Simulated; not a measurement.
`CN[SiH](F)Br` and `CN[SiH2]F` differ in one atom or group.

PBE0-D4/def2-TZVP geometries, multiplicity 1. Each molecule was computed in one conformer, which needn't be the lowest.

Scalar relativity is left out up to krypton.

| property | `CN[SiH](F)Br` |
| --- | --- |
| HOMO–LUMO gap (B3LYP/def2-TZVPP) / eV | 7.66 |
| LUMO energy (PBE/def2-TZVPP) / eV | -0.29 |
| HOMO–LUMO gap (PBE0/def2-TZVPP) / eV | 8.20 |
| size of the dipole moment (ωB97M-V/def2-TZVPP) / D | 2.78 |
| HOMO energy (PBE/def2-TZVPP) / eV | -6.14 |
| HOMO energy (ωB97M-V/def2-TZVPP) / eV | -9.88 |

Problem. What does the change do to each property? (Best estimate.)

Solution. The calculation gave: 
| property | `CN[SiH2]F` | shift |
| --- | --- | --- |
| HOMO–LUMO gap (B3LYP/def2-TZVPP) / eV | 7.54 | -0.12 |
| LUMO energy (PBE/def2-TZVPP) / eV | -0.13 | 0.16 |
| HOMO–LUMO gap (PBE0/def2-TZVPP) / eV | 8.07 | -0.13 |
| size of the dipole moment (ωB97M-V/def2-TZVPP) / D | 2.11 | -0.67 |
| HOMO energy (PBE/def2-TZVPP) / eV | -5.97 | 0.17 |
| HOMO energy (ωB97M-V/def2-TZVPP) / eV | -9.73 | 0.15 |

With PBE0 the HOMO rises by 0.18 eV and the LUMO rises by 0.06 eV, so the gap narrows by about 0.12 eV. PBE moves the HOMO by 0.17 eV and ωB97M-V by 0.15 eV. Dipoles are sizes alone; their direction can turn.

B3LYP here is the variant with VWN-RPA as its local correlation; programs differ in this.

Spin–orbit coupling is left out; it splits and shifts lone-pair levels of the heavy atoms by tenths of an eV.

Positive LUMOs are unbound, so they and the gaps depend on the basis.

Wall-clock times of runs on species here (10 atoms): PBE0-D4/def2-TZVPP single point (2 runs), 3.2 to 4.1 s each on 2 to 4 threads; B97M-V/def2-TZVPP single point, 9 s on 2 threads; wB97M-V/def2-TZVPP single point (2 runs), 13 to 15 s each on 2 to 4 threads; PBE0-D4/def2-TZVP relaxation (2 runs), 42 s to 2.3 min each on 2 to 4 threads; PBE0-D4/def2-TZVP vibrational analysis, 3.2 min on 2 threads. They ran on AMD EPYC 7R13 or Arm Neoverse V1. The hosts were shared with other jobs. The program was a development build.
